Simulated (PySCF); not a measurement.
# Assignment exercise: C3H8F2OSi2

Atom-mapped SMILES (the numbers label the heavy atoms): `[F:1]/[CH:2]=[C:3](/[F:4])[C@H:5]([SiH3:6])[O:7][SiH3:8]` (H(Xn): hydrogen on atom n).

All values are calculated (PySCF): GIAO PBE0/pcSseg-1 shieldings, coordinates at the GFN2-xTB level. Isolated molecule, averaged over atoms made equivalent by symmetry, fast rotation or ring inversion, a single conformation, no relativistic terms.

Chemical shifts δ = σref − σ; TMS for 13C, 1H, all at this level.

Problem. Assign these signals to the numbered atoms. 13C{1H} NMR (computed): δ 163.6 (C), 150.8 (CH), 66.4 (CH).

Solution. 
163.6 → C3, fully substituted alkene carbon: as expected for a trigonal carbon in a double bond
150.8 → C2, alkene CH: an sp2 carbon of a C=C bond
66.4 → C5, allylic sp3 CH bonded to O and Si: the inductive effect lowers its shielding

Problem. Assign these signals to the numbered atoms. 1H NMR (500 MHz, computed): δ 7.58 (m, 1H), 4.89 (s, 3H), 4.33 (m, 1H), 4.08 (d, 3H).

Solution. 
7.58 → H(C2), hydrogen on an alkene CH: olefinic region
4.89 → H(Si8), hydrogen on a silicon bonded to O
4.33 → H(C5), hydrogen on an allylic sp3 CH bonded to O and Si: its carbon carries O, an electronegative neighbour
4.08 → H(Si6), hydrogen on a silicon bonded to C

Splittings by 19F in the carbon and heteronuclear signals aren't shown, as no couplings were computed. Shifts are as computed. Against solution values, carbons near 30 ppm lie about +3 ppm off and those near 130 ppm about +5 ppm. Of 1211 compounds with measured shifts, 218 miss one by over three times the rms of a fit or turn the order of signals round; such compounds aren't used in these exercises. Multiplicities follow the n + 1 count of equivalent neighbours, as no J values were calculated; m marks all less simple cases, F and P coupling included.

The PBE0/pcSseg-1 NMR shielding run behind this (16 atoms in its input) took 53 s (wall time) on one thread of Arm Neoverse N1, with a peak memory of 0.9 GiB. The host was shared, so the time is rough.
